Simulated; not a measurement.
Species: U I. Configuration: [Rn] 5f3 6d1 7s2. Calculated with a radial shooting solver on a logarithmic mesh with Libxc functionals: scalar-relativistic Kohn-Sham, PBE, spin-polarised, spherical densities, point nucleus; open shells are filled with parallel spins first (spin-orbit coupling, left out, can overturn this in heavy ions).

X-ray form factor f0, the Fourier transform of the density (f0(0) = 92):

sin(theta)/lambda (1/angstrom),f0 (electrons)
0.05,90.227
0.1,86.176
0.15,81.571
0.2,77.028
0.25,72.670
0.3,68.582
0.4,61.396
0.5,55.393
0.6,50.241
0.8,41.812
1,35.383
1.25,29.194
1.5,24.280
2,17.607

Time and hardware: the run behind this needed 0.37 s on one thread (processor not recorded).
